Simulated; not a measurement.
Species: the manganese ion Mn2+. Configuration: [Ar] 3d5.

All-electron calculation, Dirac Kohn-Sham, Wu-Cohen GGA, spin-unpolarised, spherical densities, finite nucleus; open shells fill j = l - 1/2 first; Fermi nuclear charge, rms radius 3.7057 fm. Program: a radial shooting solver on a logarithmic mesh with Libxc functionals.

Energy parts (eV):
part                      energy
total                 -31484.772
kinetic                31888.866
electron-nucleus      -74832.432
Hartree                12851.793
exchange-correlation   -1392.999

Orbitals (lengths in bohr, moments of r in powers of bohr; <r^-3> diverges for s and p1/2; r(max) is where P^2 peaks; r(90%) holds 90 % of the orbital's charge):
\begin{tabular}{lrrrrr}
orbital & occ. & eigenvalue (eV) & r(max) & <r^-3> & r(90%) \\ \hline
1s1/2 & 2 & -6444.027 & 0.03988 & - & 0.109 \\
2s1/2 & 2 & -760.7610 & 0.2326 & - & 0.434 \\
2p1/2 & 2 & -654.4637 & 0.1866 & - & 0.403 \\
2p3/2 & 4 & -644.0288 & 0.1890 & 409.2 & 0.407 \\
3s1/2 & 2 & -103.4070 & 0.7367 & - & 1.28 \\
3p1/2 & 2 & -73.1233 & 0.7478 & - & 1.39 \\
3p3/2 & 4 & -71.8522 & 0.7549 & 50.18 & 1.40 \\
3d3/2 & 4 & -24.3396 & 0.7590 & 4.270 & 1.97 \\
3d5/2 & 1 & -24.2156 & 0.7615 & 4.201 & 1.97 \\
\end{tabular}

The highest occupied level is 3d5/2 at -24.216 eV. The density falls to 0.001 e/bohr^3 at r = 3.09 bohr.

The run behind this needed 0.09 s (wall time) on one thread (processor not recorded).
